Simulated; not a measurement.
Q: All-electron atom: the oganesson ion Og38+ in [Kr] 4d10 4f14 5s2 5p(1/2: 2, 3/2: 3) 5d10 5f(5/2: 3, 7/2: 0) (not the ground configuration). All-electron calculation, Dirac Kohn-Sham, PBE, spin-unpolarised, spherical densities, finite nucleus; Fermi nuclear charge, rms radius 6.14 fm (estimated from 0.836 A^(1/3) + 0.57 fm). Program: a radial shooting solver on a logarithmic mesh with Libxc functionals.

Spin-orbit splittings of the eigenvalues, e(l+1/2) - e(l-1/2), with zeta = 2 splitting/(2l+1) and mean radii in bohr:

| shell | occ. | splitting (eV) | zeta (eV) | <r> j=l-1/2 | <r> j=l+1/2 |
|---|---|---|---|---|---|
| 2p | 6 | 14780 | 9852 | 0.02737 | 0.04195 |
| 3p | 6 | 3613 | 2408 | 0.08861 | 0.1145 |
| 3d | 10 | 571.2 | 228.5 | 0.09728 | 0.1041 |
| 4p | 6 | 1060 | 706.6 | 0.2015 | 0.2474 |
| 4d | 10 | 161.3 | 64.52 | 0.2378 | 0.2493 |
| 4f | 14 | 48.91 | 13.97 | 0.2272 | 0.2325 |
| 5p | 5 | ? | ? | 0.3987 | 0.4725 |
| 5d | 10 | 51.57 | 20.63 | 0.4823 | 0.5000 |
| 5f | 3 | 14.44 | 4.126 | 0.5134 | 0.5210 |

Estimate the 5p splitting.

A: 344.5 eV (zeta = 229.7 eV).

Cost: the calculation behind this took 0.2 s of wall time on one thread (processor not recorded).
